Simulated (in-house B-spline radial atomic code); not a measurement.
Ionisation energies with and without relativity, with size and susceptibility from the Dirac run. Dirac energy differences include first-order Breit, QED and recoil terms. NIST's values go from ground level to ground level; the uncertainty of those that are theory runs from under 0.1 % in few-electron ions to several per cent in heavy many-electron ones. Computed with an all-electron radial atomic-structure program (B-spline basis): non-relativistic Hartree-Fock and Dirac-Hartree-Fock, averages of the configuration (point nuclei without relativity, finite nuclei with it).

| ion | configuration | configuration after | ionisation non-relativistic (eV) | ionisation Dirac Breit and QED (eV) | tabulated value (eV) | radius at density 0.001 (bohr) | diamagnetic susceptibility (10⁻⁶ cm³/mol) |
| --- | --- | --- | --- | --- | --- | --- | --- |
| O+ | [He] 2s2 2p3 | [He] 2s2 2p2 | 32.24 | 32.23 | 35.12112 | 2.834 | -5.9281 |
| Kr+ | [Ar] 3d10 4s2 4p5 | [Ar] 3d10 4s2 4p4 | 24.14 | 24.15 | 24.35984 | 3.73 | -25.059 |
| Xe+ | [Kr] 4d10 5s2 5p5 | [Kr] 4d10 5s2 5p4 | 20.80 | 20.87 | 20.975 | 4.13 | -40.546 |
| Ba+ | [Xe] 6s1 | [Kr] 4d10 5s2 5p6 | 9.06 | 9.36 | 10.00383 | 4.752 | -53.613 |
| Ta+ | [Xe] 4f14 5d3 6s1 | [Xe] 4f14 5d3 | ? | ? | ? | ? | ? |
| Fr+ | [Xe] 4f14 5d10 6s2 6p6 | [Xe] 4f14 5d10 6s2 6p5 | 21.03 | 21.50 | 22.4 | 4.217 | -51.99 |
| Pu+ | [Rn] 5f6 7s1 | [Rn] 5f6 | ? | ? | ? | ? | ? |
| Lr+ | [Rn] 5f14 7s2 | [Rn] 5f14 7s1 | 10.96 | 13.09 | 14.54 | 4.672 | -56.736 |

Problem. Fill in the row of Ta+.

Solution. ionisation non-relativistic (eV): 12.15; ionisation Dirac Breit and QED (eV): 13.49; tabulated value (eV): 16.2; radius at density 0.001 (bohr): 4.414; diamagnetic susceptibility (10⁻⁶ cm³/mol): -43.076.

Problem. Fill in the row of Pu+.

Solution. ionisation non-relativistic (eV): 9.21; ionisation Dirac Breit and QED (eV): 10.65; tabulated value (eV): 11.5; radius at density 0.001 (bohr): 4.626; diamagnetic susceptibility (10⁻⁶ cm³/mol): -59.653.

Time and hardware: 32 timed runs behind this took 0.03 to 2.4 s of wall time each (median 0.52 s), on one thread (processor not recorded).
